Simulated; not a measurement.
Trial structure: H8O2Si3 (intended: SMILES O[Si@@H]([SiH3])O[SiH3]), positions of Si3 and O4 exchanged.

```xyz
13

O      0.6546     2.4170    -0.5091
Si     0.1400     0.7852    -0.3808
Si    -0.7894     0.6028     1.0591
O      1.9486    -0.5269    -0.2886
Si    -1.8118    -0.7612     0.8185
H     -0.1838     2.9363    -0.5994
H     -0.6411     0.4523    -1.5855
H      2.7390    -0.1827     0.9023
H      2.7620    -0.3212    -1.4960
H      1.5319    -1.9347    -0.2117
H     -1.0099    -1.9672     0.5580
H     -2.7338    -0.5152    -0.3020
H     -2.6063    -0.9847     2.0352
```
Charge 0, spin multiplicity 1.

Q: Where does a relaxation with PBE/def2-TZVP, restricted as run take it?

A: After 68 energy evaluations the energy has fallen by 359.5 kcal/mol and it ends as a complex of H6OSi3 + H2O (closest contact H10···H12 2.3 Å). Against the start: Newly counted as bonds: Si2–H8 (3.06 → 1.77 Å), Si3–H8 (3.62 → 1.68 Å), O4–H9 (1.47 → 0.97 Å), O4–H10 (1.47 → 0.97 Å). The end point (C1): minimum of the loosely bound pieces.

Final geometry:
```xyz
13

O      0.3427     3.0202    -0.9811
Si    -0.2768     1.5789    -0.4435
Si    -0.5280     1.0521     1.7098
O      1.8569    -1.3871    -0.9137
Si    -1.2163    -1.0894     0.8992
H      0.3875     3.7251    -0.3127
H     -0.2576     0.7680    -1.7011
H      0.8177     0.8291     0.7288
H      2.1136    -1.8873    -0.1208
H      0.9913    -1.7602    -1.1558
H     -0.4085    -2.1800     1.5434
H     -1.1834    -1.3769    -0.5810
H     -2.6391    -1.2926     1.3286
```

Another start of this set ends 78.6 kcal/mol lower at this level (the intended structure, SMILES O[Si@@H]([SiH3])O[SiH3]; C1). Distances between the pieces and their soft modes are only loosely converged. Bonds are judged by distance (1.2 times the sum of covalent radii, 1.32 for bridging hydrogen, 1.5 where pieces are held stiffly; atoms across a flat four-ring of two O, N, S or halogen bridges, and doubly bridged s-block atoms, are not joined).
